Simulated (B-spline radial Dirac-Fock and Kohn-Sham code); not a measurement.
Level of theory: Dirac-Fock (average of configuration) total-energy differences with a finite nucleus, the Breit interaction including its frequency dependence, and self-energy and vacuum-polarisation corrections; a B-spline atomic structure program. The model has no electron correlation.

Q: Identify the element and charge state from the binding energies below (tabulated ground configuration; the least bound level is included).

| level | binding energy (eV) |
| --- | --- |
| K | 139890.8 |
| L1 | 28262.4 |
| L2 | 27340.2 |
| M1 | 8417.7 |
| M4 | 6052.8 |
| N2 | 3051.3 |
| N6,7 | 1907.0 |

A: Es⁴⁰⁺: Z = 99 with 59 electrons, [Kr] 4d10 4f13. The hydrogen-like estimate √(E/Ry) = 101.4 for the K level lies 2.4 above Z (screening lowers it, relativity raises it); the outermost level, at 1907.0 eV, fixes the charge.

Values without a named source are computed, but for edge energies of neutral atoms, which are taken from tables.
